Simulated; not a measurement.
Zr6+, configuration [Ar] 3d10 4s2 4p4. All-electron calculation, Dirac Kohn-Sham, LDA (Slater exchange, Perdew-Zunger correlation), spin-unpolarised, spherical densities, finite nucleus; open shells are shared between the two j in proportion to 2j + 1; Fermi nuclear charge, rms radius 4.2694 fm. Program: a radial shooting solver on a logarithmic mesh with Libxc functionals.

Normalised radial functions P(r) = r R(r) (large component), r in bohr:

r	4s1/2	4d5/2
0.001637	0.0500	0.0000
0.002422	0.0704	0.0000
0.003585	0.0974	0.0000
0.005348	0.1323	0.0001
0.007914	0.1717	0.0002
0.01171	0.2091	0.0007
0.01733	0.2288	0.0021
0.02565	0.2031	0.0062
0.03827	0.0954	0.0175
0.05664	-0.1016	0.0451
0.08382	-0.3188	0.1056
0.124	-0.3640	0.2157
0.1851	-0.0374	0.3667
0.2739	0.4712	0.4625
0.4053	0.5205	0.3455
0.5998	-0.2134	-0.0711
0.8948	-1.0079	-0.6323
1.324	-0.9348	-0.9037
1.96	-0.3535	-0.6511
2.9	-0.0461	-0.2155
4.327	-0.0013	-0.0232

4s1/2: eigenvalue -130.53 eV, 3 radial nodes at r = 0.0472, 0.191, 0.549 bohr, <r> = 1.15 bohr, 90 % of the charge inside 1.65 bohr. 4d5/2 (empty): eigenvalue -70.689 eV, 1 radial node at r = 0.569 bohr, <r> = 1.50 bohr, 90 % of the charge inside 2.23 bohr.

Cost: the run behind this took 0.1 s of wall time on one thread (processor not recorded).
